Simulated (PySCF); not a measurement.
PySCF was given this input:
```python
from pyscf import gto, scf, ci

mol = gto.M(
    atom='''
C     0.000999    1.168731   -0.198484
O    -0.016288    0.002183    0.581813
C     0.009862   -1.170187   -0.189459
H    -0.021618    2.008493    0.492846
H     0.909599    1.224719   -0.811800
H    -0.872295    1.217775   -0.861658
H    -0.006410   -2.004736    0.508331
H    -0.863015   -1.230964   -0.852209
H     0.918878   -1.224019   -0.802352
''',
    basis='sto-3g',
    charge=0,
    spin=0,
    verbose=4,
)

mf = scf.RHF(mol)
mf.kernel()

myci = ci.CISD(mf)
myci.kernel()
print('E(CISD) = %.10f' % myci.e_tot)
```

### Question
What does this run give for the total energy, SCF-reference HOMO-LUMO gap, number of basis functions, nuclear repulsion energy?

### Answer

```
Item                               Result
---------------------------  ------------
total energy                 -152.3049 Eh
SCF-reference HOMO-LUMO gap      24.66 eV
number of basis functions              21
nuclear repulsion energy       84.1910 Eh
```
